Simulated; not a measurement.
Reactions of C₃H₆Cl₂, SMILES `CCC(Cl)Cl`.

Isolated molecules relaxed with PBE0-D4/def2-TZVP; ΔE leaves out vibrations. CBS: MP2 limit from def2 TZ/QZ plus the TZ coupled-cluster correction, frozen cores. This one scheme is used for every species, atoms too. DFT in def2-TZVPP. No spin–orbit coupling; open shells (•) take unrestricted orbitals. Spin–orbit coupling would lower the free atoms: a little for C, Cl. def2 core potentials past Kr. For Br, I, W outer-core shells are correlated without core-valence functions, so the limit isn't a true one: a few kJ/mol of doubt a bond, and 10 to 20 or more in all where bonds break to atoms. Scalar relativity is left out up to krypton. Each species was taken in one conformer, which may not be the lowest.

```tsv
reaction	CCSD(T)/CBS(def2) (kcal/mol)
`CCC(Cl)Cl` + HI → `ClC(Cl)I` + `CC`	?
`CCC(Cl)Cl` + `[SiH3]S` → `CCS[SiH3]` + `ClCCl`	6.8
`CCC(Cl)Cl` + `C[O][W](=[NH])(=[NH])[OH]` → `C[O][W](=[NH])(=[NH])[O]C` + `CC(Cl)Cl`	12.3
`CCC(Cl)Cl` + HBr → `ClC(Cl)Br` + `CC`	13.5
`CCC(Cl)Cl` + SiH₄ → `[SiH3]CC(Cl)Cl` + CH₄	-8.6
`CCC(Cl)Cl` + H₂O → `CCC(O)Cl` + HCl	0.0
`CCC(Cl)Cl` + `CCCO` → `CCCOCC` + `ClCCl`	?
`CCC(Cl)Cl` + HCl → `ClCC(Cl)Cl` + CH₄	5.9
`CCC(Cl)Cl` → 3 C• + 2 Cl• + 6 H•	?
`CCC(Cl)Cl` + `CO[Si](N)(F)Cl` → `CN[Si](F)(Cl)OC` + `CC(Cl)Cl`	10.3
```

**Question.** Fill in the missing values. (An estimate is asked.)

**Answer.** The program gave: `CCC(Cl)Cl` + HI → `ClC(Cl)I` + `CC`: +10.6 kcal/mol; `CCC(Cl)Cl` + `CCCO` → `CCCOCC` + `ClCCl`: +12.3 kcal/mol; `CCC(Cl)Cl` → 3 C• + 2 Cl• + 6 H•: +964.4 kcal/mol.

Largest T1 diagnostic: 0.020, for `C[O][W](=[NH])(=[NH])[OH]`.

Wall times of runs on species here (2 to 18 atoms): PBE0-D4/def2-TZVPP single point (23 runs), 0.2 to 7.5 s each on 2 to 4 threads, plus one NVIDIA H100 GPU for 3 of the runs; PBE0-D4/def2-TZVP vibrational analysis (20 runs), 0.8 s to 6.6 min each on 2 to 4 threads, plus one NVIDIA H100 GPU for one of the runs. They ran on various AMD EPYC and Arm Neoverse processors (where recorded). Some hosts and some GPUs were shared, so the times are rough. The program was a development build.
